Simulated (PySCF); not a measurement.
# Potential energy of ThSi along the bond

Set-up: basis Th ANO-RCC-VDZP, Si ANO-RCC-VDZP; spin-free X2C with a Gaussian nucleus; PySCF 2.14. Energies in eV from Th (6d2 7s2) + Si in their ground configurations at the same level. State: triplet, about 0.2 electrons in the 5f shell (Mulliken).

```
R (Å)   ωB97X
2.269  -1.740
2.375  -2.375
2.481  -2.706
2.560  -2.802
2.639  -2.800
2.718  -2.723
2.824  -2.555
2.956  -2.327
3.114  -2.038
3.325  -1.633
```

⟨S²⟩ of the unrestricted solution departs from its pure value on part of the curve, where spin states mix. Spin–orbit coupling is left out, which matters for elements this heavy, above all for dissociation energies. The state is the lowest single determinant that the PBE0 search found; with open d or f shells the true ground state can be another one.
